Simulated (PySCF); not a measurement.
Run record: geometry optimisation, `Cl[C@@H]1CCC[C@H](Br)CC1`.

Method: PBE0-D3(BJ)/def2-SVP geometry optimisation, gas phase (PySCF 2.14.0). Start geometry: GFN2-xTB. The input is one job of a driver script: a line of settings, then coordinates in Å.

Input:
```
{"job": {"xc": "PBE0", "basis": "def2-SVP", "d3": "d3bj", "grid": 1, "kind": "geom"}, "charge": 0, "multiplicity": 1}
Cl     1.641394    -2.879394     0.561547
C      0.789395    -1.292853     0.510910
C     -0.581378    -1.471900    -0.133590
C     -1.602644    -0.475126     0.416809
C     -1.424070     0.964615    -0.062366
C     -0.036109     1.531570     0.199167
Br    -0.135775     3.495156    -0.075514
C      1.032169     0.962535    -0.725995
C      1.714732    -0.303351    -0.193280
H      0.660497    -1.020642     1.561950
H     -0.503180    -1.388277    -1.217986
H     -0.939204    -2.477801     0.092697
H     -1.563357    -0.498745     1.508621
H     -2.601815    -0.799263     0.119387
H     -1.628494     1.024337    -1.134717
H     -2.169202     1.582128     0.445525
H      0.247773     1.426097     1.247721
H      1.817763     1.703288    -0.886750
H      0.577065     0.764084    -1.698885
H      2.507643    -0.024570     0.503997
H      2.187877    -0.804947    -1.039720
```

Output:
```
step   0  E = -3306.93256074  max force = 0.012040
step   1  E = -3306.93433945  max force = 0.002768
step   2  E = -3306.93441592  max force = 0.001424
step   3  E = -3306.93442292  max force = 0.000429
optimisation converged
```

Energies in Eh; «max force» is the largest Cartesian gradient component in Eh/bohr.

Question: Give the first gradient maximum in eV/Å.

Answer: With 1 Eh/bohr = 51.422 eV/Å, 0.619 eV/Å.

Summary of the converged run: final energy -3306.93442 Eh after 3 steps; dipole 1.05 D.

Question: Give the final coordinates.

Answer: 0.046 Å rms from the input after alignment:
```
atom  x, y, z in Å
Cl1    2.4544   -3.8644    0.0217
C2     1.5690   -2.2904   -0.0500
C3     0.1899   -2.4849   -0.6666
C4    -0.8211   -1.4631   -0.1499
C5    -0.6616   -0.0190   -0.6176
C6     0.7138    0.5943   -0.3892
Br7    0.5809    2.5232   -0.7595
C8     1.8060   -0.0026   -1.2697
C9     2.4745   -1.2763   -0.7411
H10    1.4358   -2.0172    1.0077
H11    0.2575   -2.4661   -1.7676
H12   -0.1635   -3.4897   -0.3941
H13   -0.8059   -1.4911    0.9542
H14   -1.8323   -1.7911   -0.4390
H15   -0.8838    0.0545   -1.6959
H16   -1.4169    0.5960   -0.1057
H17    0.9948    0.5569    0.6743
H18    2.5994    0.7422   -1.4216
H19    1.3692   -0.1827   -2.2655
H20    3.2844   -1.0150   -0.0422
H21    2.9598   -1.7789   -1.5921
```

The run took about 2.3 min of CPU time (one thread, shared machine).
Labels such as C1 count atoms from 1, the log's own numbers from 0.
